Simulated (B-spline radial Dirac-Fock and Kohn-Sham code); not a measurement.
Method: a relativistic independent-particle model: LDA orbitals of the hole state, radiative multipoles to third order, Auger rates from the Coulomb interaction with a continuum orbital, Dirac-Fock energies. Computed with a radial atomic solver. Free neutral atoms.

Q: Order these holes by natural width, smallest first.
A. Cu K (1s)
B. Pr L2 (2p1/2)
C. Ge L3 (2p3/2)
D. Cd K (1s)
E. Mc L3 (2p3/2)

A: C (0.864 eV), A (1.47 eV), B (3.51 eV), D (7.13 eV), E (16.3 eV).
